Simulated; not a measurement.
Bk, 97 electrons, occupied as [Rn] 5f9 7s2. All-electron calculation, Dirac Kohn-Sham, LDA (Slater exchange, Perdew-Wang correlation), spin-unpolarised, spherical densities, finite nucleus; open shells fill j = l - 1/2 first; Fermi nuclear charge, rms radius 5.82 fm (estimated from 0.836 A^(1/3) + 0.57 fm). Program: a radial shooting solver on a logarithmic mesh with Libxc functionals. Some entries of the table are withheld. Estimate them.

| orbital | occ. | eigenvalue (eV) | r(max) (bohr) | <r> (bohr) |
|---|---|---|---|---|
| 1s1/2 | 2 | -131603.6 | 0.007368 | 0.01261 |
| 2s1/2 | 2 | -25087.37 | 0.04474 | 0.05206 |
| 2p1/2 | 2 | -24275.48 | (1) | 0.04178 |
| 2p3/2 | 4 | -19284.58 | (2) | 0.05271 |
| 3s1/2 | 2 | -6437.821 | 0.1267 | 0.1359 |
| 3p1/2 | 2 | -6058.736 | 0.1167 | 0.1271 |
| 3p3/2 | 4 | -4893.015 | 0.1357 | 0.1467 |
| 3d3/2 | 4 | -4288.634 | (3) | 0.1261 |
| 3d5/2 | 6 | -4059.355 | (4) | 0.1318 |
| 4s1/2 | 2 | -1687.866 | 0.2811 | 0.2939 |
| 4p1/2 | 2 | -1512.667 | 0.2763 | 0.2910 |
| 4p3/2 | 4 | -1200.425 | 0.3125 | 0.3290 |
| 4d3/2 | 4 | -920.8996 | 0.2994 | 0.3235 |
| 4d5/2 | 6 | -864.5602 | 0.3095 | 0.3346 |
| 4f5/2 | 6 | (5) | 0.2596 | 0.3190 |
| 4f7/2 | 8 | (6) | 0.2640 | 0.3244 |
| 5s1/2 | 2 | -382.4805 | 0.5753 | 0.6017 |
| 5p1/2 | 2 | -311.2708 | 0.5882 | 0.6214 |
| 5p3/2 | 4 | -232.2440 | 0.6616 | 0.7023 |
| 5d3/2 | 4 | -127.5269 | 0.7052 | 0.7743 |
| 5d5/2 | 6 | -115.7791 | 0.7287 | 0.8025 |
| 6s1/2 | 2 | -54.0645 | 1.214 | 1.333 |
| 6p1/2 | 2 | -33.2143 | 1.319 | 1.492 |
| 6p3/2 | 4 | -21.0838 | 1.536 | 1.773 |
| 5f5/2 | 6 | -4.2377 | 0.8914 | 1.234 |
| 7s1/2 | 2 | -4.1325 | 3.307 | 3.943 |
| 5f7/2 | 3 | -2.7931 | 0.9106 | 1.294 |

Answer. 
(1) 2p1/2 r(max) (bohr): 0.03138
(2) 2p3/2 r(max) (bohr): 0.04099
(3) 3d3/2 r(max) (bohr): 0.1038
(4) 3d5/2 r(max) (bohr): 0.1088
(5) 4f5/2 eigenvalue (eV): -495.9875
(6) 4f7/2 eigenvalue (eV): -480.6557

Cost: the calculation behind this needed 0.22 s (wall time) on one thread (processor not recorded).
